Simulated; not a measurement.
Harmonic frequencies (cm⁻¹) at PBE0-D4/def2-TZVP from the program: 5, 15, 107, 154, 199, 280, 487, 541, 627, 654, 692, 824, 880, 991, 1187, 1215, 1332, 1437, 1440, 2505, 3033, 3108, 3130, 3830.

Each molecule was computed in one conformer, which needn't be the lowest.

Question: Which molecule is it?
A. `C[BH][Al]([OH])[F]`
B. `[CH3][Al]([F])[BH]O`
C. `C#CC(C)F`
D. `B[SiH]([SiH3])Cl`

Answer: B.

Wall-clock times of runs on species here: PBE0-D4/def2-TZVP vibrational analysis (4 runs), 74 s to 3.2 min each. They ran on 2 to 4 threads of Arm Neoverse V1 or Arm Neoverse V2 (where recorded). Some shared hosts; development build.
